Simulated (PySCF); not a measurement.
The aim was a calculation of BrZn (SMILES [Zn][Br]), doublet, at a GFN2-xTB geometry (such geometries of metal compounds can be far from the true shape) (the spin is typed, not shown lowest) with B3LYP/6-31G** run with PySCF.

Here is a job for PySCF.
```python
from pyscf import gto, scf, dft

mol = gto.Mole()
mol.atom = '''
Zn   -0.00000000   -0.00000000   -1.31529867
Bn    0.00000000    0.00000000    1.12739886
'''
mol.basis = '6-31g**'
mol.spin = 1
mol.verbose = 4
mol.build()

mf = dft.UKS(mol)
mf.xc = 'b3lyp'
mf.kernel()
mf.analyze()
```

It wrote (shortened):

```
Traceback (most recent call last):
  File "input.py", line 11, in <module>
  File "site-packages/pyscf/gto/mole.py", line 2558, in build
  File "site-packages/pyscf/gto/mole.py", line 394, in format_atom
  File "site-packages/pyscf/gto/mole.py", line 394, in <listcomp>
  File "site-packages/pyscf/gto/mole.py", line 373, in str2atm
  File "site-packages/pyscf/data/elements.py", line 1218, in _atom_symbol
RuntimeError: Unsupported atom symbol BN
```

Q: What went wrong, and how is it mended?

A: The element symbol of atom 2 was typed as Bn. The program stops before any SCF cycle: `RuntimeError: Unsupported atom symbol BN`. Mend: type Br.
```diff
-Bn    0.00000000    0.00000000    1.12739886
+    Br    0.00000000    0.00000000    1.12739886
 '''
```
The mended run converges to -4352.99387 Eh.
